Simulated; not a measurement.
Coulomb parameter of the 5f shell of neutral uranium in the model configuration [Rn] 5f1 6d1 7s2 7p2, as a second difference U = [E(n + 0.5) + E(n - 0.5) - 2 E(n)] / (0.5)^2 with all orbitals relaxed. "Bare": the charge of the atom changes with n. "Screened": the 7p shell takes up the change at fixed total charge, which measures U(5f,5f) + U(7p,7p) - 2 U(5f,7p). Calculated with a radial shooting solver on a logarithmic mesh with Libxc functionals: scalar-relativistic Kohn-Sham, PBEsol, spin-unpolarised, spherical densities, finite nucleus; Fermi nuclear charge, rms radius 5.8571 fm.

| case | configuration | E - E(n) (eV) |
|---|---|---|
| start | [Rn] 5f1 6d1 7s2 7p2 | 0.000 |
| bare +0.5 | [Rn] 5f1.5 6d1 7s2 7p2 | -6.230 |
| bare -0.5 | [Rn] 5f0.5 6d1 7s2 7p2 | 9.031 |
| screened +0.5 | [Rn] 5f1.5 6d1 7s2 7p1.5 | -5.462 |
| screened -0.5 | [Rn] 5f0.5 6d1 7s2 7p2.5 | 6.852 |

U(bare) = 11.204 eV, U(screened by 7p) = 5.559 eV, against the Slater integral F0(5f,5f) = 18.934 eV with frozen orbitals. The step up makes a negative ion, whose loosely bound charge lowers the bare value.

Cost: 5 timed runs behind this took 0.17 to 0.22 s of wall time each (median 0.17 s), on one thread of Arm Neoverse V2. The hosts were shared with other jobs, which can slow a run.
